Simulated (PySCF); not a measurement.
CF3O3S, charge -1, singlet, at a GFN2-xTB geometry.

Input for PySCF:
```python
from pyscf import gto, scf, dft

mol = gto.M(
    atom='''
O     1.43759940   -0.31893974    1.17113549
S     0.92357543   -0.03591358   -0.15049648
O     1.20167442    1.28840781   -0.66027026
O     1.03510126   -1.11234754   -1.10960410
C    -0.92892797    0.03612172    0.15136868
F    -1.26275110    0.99198614    1.03329425
F    -1.40924817   -1.11942013    0.63811600
F    -1.61673848    0.29420318   -0.97256107
''',
    basis='def2-svp',
    charge=-1,
    verbose=4,
)

mf = dft.RKS(mol)
mf.xc = 'camb3lyp'
mf.grids.atom_grid = (99, 590)
mf.grids.prune = None
mf.kernel()
```

Question: What does this run give for the nuclear repulsion energy, Mulliken (on the basis functions themselves) charges in atom order, total energy, HOMO energy, HOMO-LUMO gap, number of basis functions?

Answer: 
```yaml
nuclear_repulsion_energy: 553.2120 Eh
Mulliken (on the basis functions themselves) charges in atom order: O1 -0.55, S2 0.86, O3 -0.55, O4 -0.55, C5 0.37, F6 -0.19, F7 -0.19, F8 -0.19
total_energy: -960.7994 Eh
HOMO energy: -3.71 eV
HOMO-LUMO gap: 12.90 eV
number_of_basis_functions: 116
```
The LUMO lies above zero, so it is unbound. Its energy, and with it the gap, is set by the small basis without diffuse functions and is no property of the anion.

Question: Roughly what does it cost on one core?

Answer: very roughly 90 core-seconds.
